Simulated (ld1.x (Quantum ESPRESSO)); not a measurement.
## Logarithmic derivatives: Si (Z = 14), TM

* Element: silicon
* Generator: ld1.x (Quantum ESPRESSO) 7.5
* Type: norm-conserving Troullier–Martins (Kleinman–Bylander form)
* Functional: PBE
* Relativity: non-relativistic
* Frozen core: [Ne]
* Valence charge: 4
* Reference configuration: 3s2 3p1 (charge +1)
* Partial waves: 3s (bound): rc 1.60 bohr; 3d channel at -0.1 Ry: rc 2.25 bohr; 3p (bound): rc 2.15 bohr
* Local potential: the p channel
* Core correction: a·sin(br)/r model core inside 1.60 bohr

The phase is arctan(r·u′/u) with u = r·R(r), unwrapped; energies in Ry, scanned from -3 to 5 Ry. A pole is an energy at which the radial function vanishes at the test radius. The pseudo phase is shifted by a multiple of π to meet the all-electron one at the reference energy, and phase errors are pseudo minus all-electron; the curves can meet again beyond the range given. Levels narrower than the energy grid can be missing from the lists of poles.

Q: For each channel, where are the poles, and over which energies does the pseudopotential scatter like the atom?

A:

```json
{"channel": "s", "radius (bohr)": "2.44", "reference energy (Ry)": "-1.40", "poles, all-electron": "-0.19", "poles, pseudo": "-0.20", "unbroken range about the reference energy with phases within 0.05 rad": "below 2.4", "phase error 1 Ry above the reference energy (rad)": "-0.001"}
{"channel": "p", "radius (bohr)": "2.44", "reference energy (Ry)": "-0.86", "poles, all-electron": "0.70", "poles, pseudo": "0.67", "unbroken range about the reference energy with phases within 0.05 rad": "below 2.7", "phase error 1 Ry above the reference energy (rad)": "-0.002"}
{"channel": "d", "radius (bohr)": "2.44", "reference energy (Ry)": "-0.10", "poles, all-electron": "1.66", "poles, pseudo": "1.71", "unbroken range about the reference energy with phases within 0.05 rad": "below 3.1", "phase error 1 Ry above the reference energy (rad)": "+0.004"}
```

Phases in the s channel:

| E (Ry) | all-electron | pseudo |
| --- | --- | --- |
| -3.00 | 1.172 | 1.171 |
| -2.76 | 1.116 | 1.115 |
| -2.52 | 1.034 | 1.033 |
| -2.28 | 0.900 | 0.899 |
| -2.04 | 0.654 | 0.653 |
| -1.80 | 0.164 | 0.163 |
| -1.56 | -0.537 | -0.537 |
| -1.32 | -1.016 | -1.017 |
| -1.08 | -1.259 | -1.259 |
| -0.84 | -1.393 | -1.394 |
| -0.60 | -1.478 | -1.479 |
| -0.36 | -1.537 | -1.538 |
| -0.12 | -1.583 | -1.584 |
| 0.12 | -1.621 | -1.622 |
| 0.36 | -1.653 | -1.656 |
| 0.60 | -1.684 | -1.687 |
| 0.84 | -1.714 | -1.718 |
| 1.08 | -1.745 | -1.750 |
| 1.32 | -1.778 | -1.786 |
| 1.56 | -1.815 | -1.826 |
| 1.80 | -1.860 | -1.876 |
| 2.04 | -1.915 | -1.940 |
| 2.28 | -1.988 | -2.027 |
| 2.52 | -2.090 | -2.158 |
| 2.76 | -2.244 | -2.368 |
| 3.00 | -2.492 | -2.725 |
| 3.24 | -2.887 | -3.249 |
| 3.48 | -3.389 | -3.743 |
| 3.72 | -3.809 | -4.059 |
| 3.96 | -4.076 | -4.245 |
| 4.20 | -4.240 | -4.361 |
| 4.44 | -4.347 | -4.440 |
| 4.68 | -4.421 | -4.497 |
| 4.92 | -4.475 | -4.540 |

Run time: the run behind this took 0.79 s of wall time on one thread (processor not recorded).
